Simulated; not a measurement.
Results of a calculation; reference values are marked as such.
Mo10+, configuration [Ar] 3d9 4s2 4p2 5s1 (not the ground configuration). Code: a radial shooting solver on a logarithmic mesh with Libxc functionals. Model: scalar-relativistic Kohn-Sham, PBEsol, spin-unpolarised, spherical densities, finite nucleus; Fermi nuclear charge, rms radius 4.4091 fm.

Normalised radial functions P(r) = r R(r), r in bohr:

r	4s	5p
0.001373	0.0534	0.0006
0.001572	0.0603	0.0008
0.001802	0.0679	0.0010
0.002064	0.0764	0.0013
0.002365	0.0858	0.0017
0.002709	0.0962	0.0021
0.003079	0.1069	0.0027
0.003528	0.1192	0.0034
0.004042	0.1325	0.0044
0.00463	0.1468	0.0056
0.005305	0.1620	0.0071
0.006078	0.1779	0.0091
0.006963	0.1941	0.0116
0.007978	0.2105	0.0147
0.00914	0.2264	0.0186
0.01047	0.2411	0.0235
0.012	0.2539	0.0296
0.01374	0.2636	0.0370
0.01562	0.2688	0.0456
0.0179	0.2687	0.0565
0.0205	0.2611	0.0696
0.02349	0.2443	0.0851
0.02691	0.2166	0.1030
0.03083	0.1764	0.1233
0.03533	0.1226	0.1457
0.04047	0.0551	0.1695
0.04637	-0.0251	0.1938
0.05312	-0.1149	0.2167
0.06086	-0.2093	0.2360
0.06973	-0.3007	0.2486
0.07989	-0.3791	0.2510
0.0908	-0.4301	0.2405
0.104	-0.4482	0.2120
0.1192	-0.4176	0.1632
0.1365	-0.3308	0.0930
0.1564	-0.1871	0.0036
0.1792	0.0043	-0.0990
0.2053	0.2224	-0.2041
0.2352	0.4351	-0.2970
0.2695	0.6030	-0.3600
0.3088	0.6856	-0.3756
0.3538	0.6513	-0.3305
0.4053	0.4863	-0.2201
0.4643	0.2022	-0.0525
0.5278	-0.1404	0.1375
0.6046	-0.5279	0.3386
0.6927	-0.8722	0.4942
0.7936	-1.1108	0.5577
0.9093	-1.2034	0.4947
1.042	-1.1432	0.2962
1.193	-0.9608	-0.0094
1.367	-0.7146	-0.3571
1.567	-0.4681	-0.6621
1.795	-0.2676	-0.8480
2.056	-0.1316	-0.8734
2.356	-0.0545	-0.7520
2.677	-0.0200	-0.5607
3.068	-0.0056	-0.3479
3.514	-0.0012	-0.1795
4.026	-0.0002	-0.0755
4.613	0.0000	-0.0254
5.285	0.0000	-0.0066
6.055	0.0000	-0.0013

4s: eigenvalue -239.07 eV, 3 radial nodes at r = 0.0445, 0.179, 0.502 bohr, <r> = 0.978 bohr, 90 % of the charge inside 1.39 bohr. 5p (empty): eigenvalue -105.85 eV, 3 radial nodes at r = 0.157, 0.482, 1.19 bohr, <r> = 1.96 bohr, 90 % of the charge inside 2.75 bohr.

Time and hardware: the run behind this took 0.1 s of wall time on one thread (processor not recorded).
